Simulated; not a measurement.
Charge is removed step by step from the 6d (averaged over the sub-levels emptied) level of neutral copernicium, starting from [Rn] 5f14 6d10 7s2. All-electron calculation, Dirac Kohn-Sham, LDA (Slater exchange, Perdew-Wang correlation), spin-unpolarised, spherical densities, point nucleus. Program: a radial shooting solver on a logarithmic mesh with Libxc functionals.

removed (e),E - E(0) (eV),eigenvalue (eV),E minus straight line (eV)
0,0.000,-8.423,0.000
0.1,0.891,-9.397,-0.458
0.2,1.880,-10.386,-0.818
0.3,2.969,-11.389,-1.079
0.4,4.158,-12.407,-1.238
0.5,5.450,-13.437,-1.295
0.6,6.846,-14.480,-1.248
0.7,8.347,-15.536,-1.097
0.8,9.954,-16.603,-0.839
0.9,11.668,-17.683,-0.474
1,13.491,-18.774,0.000

Removing the whole electron costs 13.491 eV by Delta-SCF, against 8.423 eV from minus the eigenvalue at the starting occupation. Slater's transition state (half an electron removed) gives 13.437 eV. Integrating minus the eigenvalue over the occupation (Janak's theorem) gives 13.491 eV. The mean slope of the eigenvalue, de/dn, is 10.4 eV per electron.

Timing: 11 timed runs behind this needed 0.21 to 0.22 s of wall time each (median 0.21 s), on one thread (processor not recorded).
